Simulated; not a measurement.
CH7BSSi. Charge 0, multiplicity 1. The bonds changed during the relaxation, so this is another structure than the one it started from.

```csv
atom,x (Å),y (Å),z (Å)
B1,-1.440,0.222,-0.507
Si2,0.222,0.641,-1.464
S3,-0.018,0.871,0.746
C4,0.723,-0.669,1.337
H5,-2.290,1.062,-0.575
H6,-1.721,-0.916,-0.268
H7,0.559,1.978,-2.015
H8,1.378,-0.276,-1.637
H9,0.183,-0.975,2.232
H10,1.771,-0.493,1.574
H11,0.633,-1.445,0.578
```

Q: What are the harmonic wavenumbers in cm⁻¹ at PBE0-D4/def2-TZVP (finite differences of forces, unscaled)? (An estimate is asked.)

A: The calculation gave: 134, 179, 216, 343, 375, 428, 574, 625, 678, 701, 735, 796, 880, 956, 984, 993, 1101, 1349, 1459, 1466, 2219, 2239, 2557, 2654, 3070, 3167, 3173.

Q: Is this a minimum?

A: Yes, all 27 modes are real.

Q: Give the ideal-gas thermochemistry at 298.15 K and 1 bar (rigid rotor, harmonic oscillator; point group C1, symmetry number 1).

A: Zero-point energy 203.6 kJ/mol; H(298) − E = 223.4 kJ/mol; entropy 327.5 J/(mol·K), of which translation 165.0, rotation 108.4, vibration 54.2; G(298) − E = 125.8 kJ/mol.

Wall-clock times of runs on this molecule (11 atoms): PBE0-D4/def2-TZVP relaxation, 32 s; PBE0-D4/def2-TZVP vibrational analysis, 2.9 min. They ran on 2 threads of Arm Neoverse V2. The hosts were shared, and the program was a development build.
